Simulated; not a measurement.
Results of a calculation; reference values are marked as such.
All-electron atom: Po in [Hg] 6p4 (the NIST ground configuration).

Code: a radial shooting solver on a logarithmic mesh with Libxc functionals. Model: Dirac Kohn-Sham, PBE, spin-unpolarised, spherical densities, finite nucleus; open shells fill j = l - 1/2 first; Fermi nuclear charge, rms radius 5.5628 fm.

Energy parts (hartree):
part                       energy
total                 -22240.4321
kinetic                26096.4235
electron-nucleus      -56457.8775
Hartree                 8528.0410
exchange-correlation    -407.0192

Orbitals (lengths in bohr, moments of r in powers of bohr; r(max) is where P^2 peaks):
orbital  occ.  eigenvalue (hartree)    r(max)       <r^4>   <1/r>
1s1/2       2             -3418.945  0.009480   3.139e-07   105.1
2s1/2       2             -616.5182   0.05549  0.00004450   26.11
2p1/2       2             -592.9213   0.04041  0.00002605   26.08
2p3/2       4             -502.6615   0.04836  0.00004326   20.52
3s1/2       2             -149.5908    0.1562    0.001600   9.569
3p1/2       2             -138.8439    0.1453    0.001379   9.483
3p3/2       4             -118.5655    0.1612    0.002000   8.026
3d3/2       4             -100.9003    0.1250    0.001301   7.927
3d5/2       6             -96.61758    0.1293    0.001452   7.608
4s1/2       2             -34.76593    0.3501     0.03446   4.074
4p1/2       2             -30.05764    0.3472     0.03604   3.965
4p3/2       4             -25.02708    0.3793     0.05124   3.462
4d3/2       4             -17.35479    0.3696     0.05787   3.269
4d5/2       6             -16.41596    0.3793     0.06415   3.157
4f5/2       6              -6.43870    0.3325     0.08917   2.836
5s1/2       2              -6.26672    0.7543      0.7728   1.718
4f7/2       8              -6.21903    0.3369     0.09422   2.794
5p1/2       2              -4.60777    0.7871       1.015   1.599
5p3/2       4              -3.61126    0.8623       1.506   1.414
5d3/2       4              -1.27102    0.9820       3.893   1.143
5d5/2       6              -1.14480     1.011       4.515   1.100
6s1/2       2              -0.60368     1.794       35.99  0.6267
6p1/2       2              -0.26168     2.105       96.58  0.5021
6p3/2       2              -0.17459     2.407       185.4  0.4268

The highest occupied level is 6p3/2 at -4.751 eV. The electron density at the nucleus is 3.216e+06 e/bohr^3. The density falls to 0.001 e/bohr^3 at r = 4.70 bohr. For comparison, the ionisation energy in NIST's Atomic Spectra Database is 8.418 eV (measured). In exact Kohn-Sham theory the highest level is minus the ionisation energy, but local and semilocal functionals leave it too shallow, through self-interaction and a potential that decays too fast; potentials with the right tail come closer. Summed over all electrons, <r^2> = 75.64 bohr^2, which gives a Langevin (diamagnetic) susceptibility term of -59.9 x 10^-6 cm^3/mol.

Beside tabulated values, note that spin-unpolarised runs miss the spin-polarisation part of the exchange energy of open shells.

The run behind this took 0.23 s (wall time) on one thread (processor not recorded).
